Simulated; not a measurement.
Reactions of C2H9BSSi (`CBC[SiH2]S`).

Gas-phase electronic energies from the program, PBE0-D4/def2-TZVP geometries. CCSD(T)/CBS is the MP2 limit (def2-TZVPP, def2-QZVPP) plus CCSD(T) − MP2 in def2-TZVPP, frozen cores. This one scheme is used for every species, atoms too. For atomizations the MP2-based limit and the directly extrapolated one differ by several kJ/mol either way, and by 10 to 25 for some Ge, Se and Sn compounds, so smaller differences from it don't rank the levels. Functionals use def2-TZVPP. No spin–orbit coupling; open shells (•) take unrestricted orbitals. Spin–orbit coupling would lower the free atoms: a little for B, C, S, Si. Elements past krypton have def2 core potentials. For Te outer-core shells are correlated without core-valence functions, so the limit isn't a true one: a few kJ/mol of doubt a bond, and 10 to 20 or more in all where bonds break to atoms. Each species was taken in one conformer, which may not be the lowest.

```tsv
reaction	PBE0-D4 (kcal/mol)	PBE-D4 (kcal/mol)
`CBC[SiH2]S` + `C[SiH2]N` → `N[SiH2]S` + `CBC[SiH2]C`	-1.0	-1.2
`CBC[SiH2]S` → `[CH2]` (triplet) + `BC[SiH2]S`	116.9	119.0
`CBC[SiH2]S` → B• + 2 C• + 9 H• + S• + Si•	1197.1	1204.8
`CBC[SiH2]S` + silanol → `[SiH3]O[SiH2]S` + `CBC`	-22.0	-21.0
`CBC[SiH2]S` + H₂Te → `S[SiH2][TeH]` + `CBC`	-11.1	-11.1
`CBC[SiH2]S` + `C#CC[SiH3]` → `C#C[SiH2]S` + `CBCC[SiH3]`	6.8	6.7
`CBC[SiH2]S` + `FC[SiH3]` → `[SiH3][SiH2]S` + `CBCCF`	4.1	4.0
`CBC[SiH2]S` + H₂S → `SC[SiH2]S` + `BC`	19.7	19.4
`CBC[SiH2]S` + CH₃OH → `CBCOC` + `[SiH3]S`	23.5	22.8
`CBC[SiH2]S` + H–F → `CBC[SiH2]F` + H₂S	-15.8	-15.6
```

Question: Give the CCSD(T)/CBS values in the same order. (Estimate.)

Answer: The calculation gave: -1.1, 116.7, 1191.9, -24.0, -10.9, 4.0, 5.9, 19.1, 24.1, -17.9 kcal/mol.

Largest T1 diagnostic: 0.014, for B•.

Wall-clock times of runs on species here (2 to 16 atoms): PBE-D4/def2-TZVPP single point (25 runs), 0.2 to 4.1 s each on 2 to 4 threads; CCSD(T)/def2-QZVPP single point (6 runs), 0.75 to 87 s each on 2 threads, plus one NVIDIA H100 GPU for one of the runs; MP2/def2-QZVPP single point (19 runs), 4.3 to 43 s each on 2 to 4 threads; PBE0-D4/def2-TZVP vibrational analysis (22 runs), 1.2 s to 4.5 min each on 2 to 4 threads. They ran on various AMD EPYC, Arm Neoverse and Intel Xeon processors (where recorded). Some hosts and some GPUs were shared with other jobs. The program was a development build.
